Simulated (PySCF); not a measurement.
Compound: C₉H₈N₂.
Atom-mapped SMILES: `[CH:1]#[C:2][c:3]1[cH:4][c:5]([C:6](=[CH2:7])[CH3:8])[n:9][cH:10][n:11]1` (hydrogens: H12 on C1; H13 on C4; H14, H15 on C7; H16, H17, H18 on C8; H19 on C10)

Level of theory: PySCF, PBE0-D3(BJ)/def2-SVP geometry optimisation, gas phase.

(1) List the bond lengths, angles and torsions at this level.

Results:

(1) 
```
                  bond  length (bohr)
                 C1≡C2          2.290
                 C2–C3          2.712
                 C3–C4          2.648
                 C4–C5          2.644
                 C5–C6          2.801
                 C6=C7          2.534
                 C6–C8          2.833
                 C5–N9          2.534
                N9–C10          2.500
               C10–N11          2.512
                C3–N11          2.526
                C1–H12          2.031
                C4–H13          2.058
                C7–H14          2.063
                C7–H15          2.065
C8–H16, C8–H17, C8–H18          2.080
               C10–H19          2.073
```

Bonds in one row agree within 0.02 bohr and their mean is given. A selection of angles:
```
     angle  degrees
  C1–C2–C3    178.8
  C2–C3–C4    120.1
 C2–C3–N11    118.0
 C4–C3–N11    121.8
  C3–C4–C5    117.6
  C4–C5–C6    121.9
  C4–C5–N9    119.9
  C6–C5–N9    118.3
  C5–C6–C7    119.2
  C5–C6–C8    118.2
  C7–C6–C8    122.5
 C5–N9–C10    117.7
N9–C10–N11    127.4
C3–N11–C10    115.7
```

Dihedral angles: C4–C5–C6–C7 180° (antiperiplanar).

N11 (pyridine-type nitrogen) is bent (angle 115.7°). The C–C distances run from 1.212 Å (C1≡C2, drawn triple) to 1.499 Å (C6–C8, drawn single), a spread of 0.287 Å. The 11 heavy atoms lie in one plane (0.003 Å rms). The 6-membered ring C3–C4–C5–N9–C10–N11 has internal angles of 115.7° to 127.4°; it is planar, 0.00 Å rms from its mean plane, widest ring torsion 0°. Of the pairs four or more bonds apart, N9···H14 is among the closest relative to their van der Waals radii: 2.40 Å, 87 % of the sum of Bondi's values.

Point group: Cs (tolerance 0.08 Å). Whether it is a minimum is left open (no frequencies). The numbers are those of one conformer.

Run time: the PBE0-D3(BJ)/def2-SVP geometry optimisation behind this (19 atoms in its input) took 2.7 min (wall time) on one thread (processor not recorded).
